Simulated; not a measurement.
All numbers were calculated with an electronic-structure code.

A structure relaxed at PBE0-D4/def2-TZVP, charge 0, multiplicity 1:

| atom | x (Å) | y (Å) | z (Å) |
| --- | --- | --- | --- |
| N1 | -0.121 | -1.833 | 0.610 |
| C2 | -0.788 | -0.772 | 0.720 |
| O3 | -0.409 | 0.485 | 0.458 |
| Al4 | 0.519 | 1.297 | -0.725 |
| H5 | 0.822 | -1.655 | 0.262 |
| H6 | -1.813 | -0.824 | 1.092 |
| H7 | 0.728 | 2.832 | -0.461 |
| H8 | 1.061 | 0.470 | -1.955 |

(1) Give its formula and SMILES.

(2) Summarise the bond lengths by kind.

Results:

(1) CH4AlNO, `N=C[O][AlH2]`.

(2) 1 × C–N 1.258 Å; 1 × H–N 1.021 Å; 1 × C–O 1.340 Å; 1 × C–H 1.091 Å; 1 × Al–O 1.708 Å; 2 × Al–H 1.572 to 1.578 Å.

Wall-clock time of a run on this molecule: PBE0-D4/def2-TZVP relaxation, 1.9 min. It ran on 2 threads of Arm Neoverse V1. Shared host; development build.
